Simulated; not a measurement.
A set of 12 reactions (substitution), with CCSD(T)/CBS values in kJ/mol:

| reaction | ΔE |
| --- | --- |
| `C[Se][Al]([F])[F]` + `[OH][SnH]([Cl])[Cl]` → `C[O][SnH]([Cl])[Cl]` + `[F][Al]([F])[SeH]` | 43.9 |
| `CB[CH](F)[AlH2]` + HCl → `CBC(F)Cl` + `[AlH3]` | 57.2 |
| `CCCC#CCCCC` + NH₃ → `CCCCN` + `C#CCCC` | 59.5 |
| `FCCCCl` + `CC(O)F` → `CC(F)OCCF` + `CCl` | 50.6 |
| `C[SiH]1BCC1` + `C[SiH](N)O` → `CO[SiH](C)N` + `B1CC[SiH2]1` | 96.6 |
| `COC[SiH2]O` + NH₃ → `NC[SiH2]O` + CH₃OH | -8.3 |
| `BCC(F)Cl` + HBr → `BCC(Cl)Br` + H–F | -16.3 |
| `C[SiH](F)CS` + `CCN` → `CCNCS` + `C[SiH2]F` | 65.6 |
| `C=[CH][GaH2]` + `CCCO` → `C=COCCC` + `[GaH3]` | 45.8 |
| `C[SiH](F)CS` + H–F → `C[SiH](F)CF` + H₂S | 66.5 |
| `OBNCS` + `C=N` → `C=NCS` + `NBO` | -21.4 |
| `CNC(O)S` + H–F → `CNC(O)F` + H₂S | -10.7 |

Isolated molecules relaxed with PBE0-D4/def2-TZVP; ΔE leaves out vibrations. CBS: MP2 limit from def2 TZ/QZ plus the TZ coupled-cluster correction, frozen cores. This one scheme is used for every species. DFT in def2-TZVPP. B3LYP here is the variant with VWN-RPA as its local correlation; programs differ in this. def2 core potentials past Kr. For Br, Ga, Se, Sn outer-core shells are correlated without core-valence functions, which leaves a few kJ/mol of doubt a bond. Scalar relativity is left out up to krypton. One conformer a species, not always the lowest. Close contacts that the SMILES don't draw, and that count in the energies: Cl···B 2.39 Å in `CBC(F)Cl`.

(1) Give the mean, mean absolute and largest difference (level minus CCSD(T)/CBS, kJ/mol) for: r2SCAN-D4, B3LYP-D4, ωB97M-V, B2PLYP, PBE, r2SCAN, PBE0, B3LYP, HF/def2-TZVPP, MP2/def2-TZVPP, CCSD/def2-TZVPP, CCSD(T)/def2-TZVPP, HF/def2-QZVPP, MP2/def2-QZVPP. (Best estimate.)

The largest T1 diagnostic in the set is 0.013, for `CB[CH](F)[AlH2]` (customary mark 0.02).

CCSD(T)/CBS is a level of theory with its own doubt, and the functionals carry their triple-zeta basis error, so these figures describe this set and don't rank the functionals.

Answers

(1) The calculation gave: 
```tsv
level	mean	mean absolute	largest
r2SCAN-D4	-1.9	6.6	18.3
B3LYP-D4	-4.6	7.6	-15.0
ωB97M-V	-2.4	5.5	16.1
B2PLYP	-4.5	6.8	-14.9
PBE	-2.5	6.4	16.8
r2SCAN	-2.3	6.6	19.6
PBE0	-2.2	5.6	16.3
B3LYP	-7.0	11.1	-26.0
HF/def2-TZVPP	-13.1	19.0	-48.5
MP2/def2-TZVPP	1.1	3.8	-8.9
CCSD/def2-TZVPP	-3.3	5.0	-12.6
CCSD(T)/def2-TZVPP	-2.0	3.4	-8.1
HF/def2-QZVPP	-13.1	19.0	-47.2
MP2/def2-QZVPP	2.2	5.1	-12.4
```

Wall times of runs on species here (2 to 25 atoms): PBE0-D4/def2-TZVPP single point (43 runs), 0.15 to 10 s each on 2 to 4 threads, plus one NVIDIA H100 GPU for 4 of the runs; B97M-V/def2-TZVPP single point (28 runs), 0.45 to 19 s each on 2 to 4 threads, plus one NVIDIA H100 GPU for one of the runs; MP2/def2-QZVPP single point (31 runs), 3.8 to 53 s each on 2 to 4 threads, plus one NVIDIA H100 GPU for 4 of the runs; CCSD(T)/def2-TZVPP single point (43 runs), 0.25 s to 6.1 min each on 2 to 4 threads, plus one NVIDIA H100 GPU for 6 of the runs. They ran on various AMD EPYC, Arm Neoverse and Intel Xeon processors (where recorded). Some hosts and some GPUs were shared, and the program was a development build.
